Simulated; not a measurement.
Reactions of CH$_{3}$ISSi, SMILES `I[SiH]1CS1`.

Computed with an electronic-structure code on PBE0-D4/def2-TZVP structures; ΔE is electronic, products minus reactants. CBS: MP2 limit from def2 TZ/QZ plus the TZ coupled-cluster correction, frozen cores. This one scheme is used for every species. Double bonds are as drawn, so ΔE can hold a change between cis and trans. DFT in def2-TZVPP. def2 core potentials past Kr. For Ge, I outer-core shells are correlated without core-valence functions, which leaves a few kJ/mol of doubt a bond. Scalar relativity is left out up to krypton. One conformer a species, not always the lowest.

```
                                                             reaction  PBE-D4 (eV)  CCSD(T)/CBS(def2) (eV)
                               `I[SiH]1CS1` + H₂O → `O[SiH]1CS1` + HI        -0.05                   -0.08
                  `I[SiH]1CS1` + `C=C(C)C` → `C[SiH]1CS1` + `C=C(C)I`         0.90                    0.92
                         `I[SiH]1CS1` + GeH₄ → `[GeH3][SiH]1CS1` + HI         0.61                    0.69
                `I[SiH]1CS1` + `CC[SiH3]` → `[SiH3][SiH]1CS1` + `CCI`         1.01                    1.11
         `I[SiH]1CS1` + `C1C[SiH2]O1` → `C1[SiH2]S1` + `IC1C[SiH2]O1`         1.20                    1.25
`I[SiH]1CS1` + `[CH3][GeH2][C]#N` → `N#C[SiH]1CS1` + `[CH3][GeH2][I]`        -0.07                   -0.04
              `I[SiH]1CS1` + `C#C/C=C/F` → `C#C[SiH]1CS1` + `F/C=C\I`         1.03                    0.93
```

Largest T1 diagnostic: 0.014, for `N#C[SiH]1CS1`.

Wall times of runs on species here (2 to 12 atoms): PBE-D4/def2-TZVPP single point (21 runs), 0.25 to 14 s each; PBE0-D4/def2-TZVPP single point (21 runs), 0.2 to 16 s each; CCSD(T)/def2-TZVPP single point (21 runs), 0.3 s to 7 min each; PBE0-D4/def2-TZVP vibrational analysis (17 runs), 0.8 s to 11 min each. They ran on 2 to 4 threads of various AMD EPYC, Arm Neoverse and Intel Xeon processors (where recorded). Some hosts were shared with other jobs. The program was a development build.
